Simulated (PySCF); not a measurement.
PySCF was given this input:
```python
from pyscf import gto, scf, dft

mol = gto.Mole()
mol.atom = '''
    C     1.427456   -0.352530    0.804101
    Se    0.018572    0.177668   -0.439477
    C    -1.491744   -0.262468    0.717145
    H     1.320476   -1.409446    1.036687
    H     2.381536   -0.173149    0.317011
    H     1.351604    0.247522    1.707869
    H    -1.464083   -1.323538    0.953742
    H    -2.402307   -0.025560    0.174512
    H    -1.432956    0.333430    1.624923
'''
mol.basis = 'def2-svp'
mol.charge = 0
mol.spin = 0
mol.verbose = 4
mol.build()

mf = dft.RKS(mol)
mf.xc = 'lda,vwn'
mf.kernel()
mf.analyze()
```

Question: Estimate the total energy that PySCF with SVWN5/def2-SVP returns for this input.

Answer: -2476.8295 Eh

Question: Predict the HOMO-LUMO gap from SVWN5/def2-SVP.

Answer: 4.47 eV

Question: Predict the dipole moment from SVWN5/def2-SVP.

Answer: 1.46 D

Question: What nuclear repulsion energy does SVWN5/def2-SVP give?

Answer: 186.3433 Eh

Question: What is the computed HOMO energy (SVWN5/def2-SVP)?

Answer: -4.71 eV

Question: Give the number of basis functions at the level SVWN5/def2-SVP.

Answer: 90
